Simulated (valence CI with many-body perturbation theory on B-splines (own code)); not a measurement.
**At11+: E2, M1 decay**

Method: relativistic CI+MBPT: six valence electrons over a frozen Dirac-Fock core [Xe] 4f14, a basis of 7 s, 7 p, 8 d, 6 f, 4 g, 1 h functions for each j, with the one-electron correlation potential Σ1 (screened to all orders), the two-electron term Σ2, the three-electron term Σ3, Breit, model QED; selected single and double excitations, second order for the rest, scaled by the run's own slope (own B-spline code, finite nucleus).

No measured spectrum was set against this ion. As an estimate, terms of the open shell hold to 2 to 4 % of their energy, and close levels can change places. Core correlation moves these levels by up to 2300 cm⁻¹, and in measured spectra 5 to 20 % of such shifts remained as error; rates that hang on mixing are uncertain with them. Not all symmetries were solved, so the list stops early. Among the levels kept, up to 880 cm⁻¹ of a level comes from second order outside the variational space, and about a tenth of that is noise between levels of different J, which matters for small intervals. Only levels of the ground parity were solved; by the run's estimate the other parity begins above the list, which can be wrong where configurations are misplaced.

Lines 1 to 7 of 7 in falling wavelength, among levels below 5.418 eV, chosen from the decays that carry over 1 % of a level's rate. Wavelengths and rates use the calculated energies, so an error of 2000 cm⁻¹ moves a line at 1043 nm by 21 % and its rate by three times that or more. Electric multipoles are in the length gauge, E1 and E2 with the static RPA response of the core. Weak lines are less certain than strong ones. Lines between different terms over intervals too small for the method are left out, as are lines whose strength nearly cancels.

Levels are named by their leading jj configuration (3d3/2^4 stands for four electrons in 3d with j = 3/2), which in mixed levels can hold well under half, so a name can repeat and another be missing.

```csv
λ vac (nm),Upper,Lower,Type,A (s⁻¹),Branch %
1320,(5d3/2^3 5d5/2^3) J=1,(5d3/2^4 5d5/2^2) J=0,M1,1.04e+01,1.9
1043,(5d3/2^4 5d5/2^2) J=2,(5d3/2^4 5d5/2^2) J=4,E2,1.12e-03,100.0
626.6,(5d3/2^4 5d5/2^2) J=0,(5d3/2^4 5d5/2^2) J=2,E2,4.46e-02,100.0
568.9,(5d3/2^3 5d5/2^3) J=3,(5d3/2^4 5d5/2^2) J=2,M1,8.24e+01,14.1
424.9,(5d3/2^3 5d5/2^3) J=1,(5d3/2^4 5d5/2^2) J=2,M1,5.34e+02,98.1
368.1,(5d3/2^3 5d5/2^3) J=3,(5d3/2^4 5d5/2^2) J=4,M1,5.01e+02,85.9
291.3,(5d3/2^3 5d5/2^3) J=4,(5d3/2^4 5d5/2^2) J=4,M1,7.62e+02,99.8
```

Run time: the run behind this took 38 min of wall time on one thread of Intel Xeon at 2.3 GHz. The host was shared with other jobs.
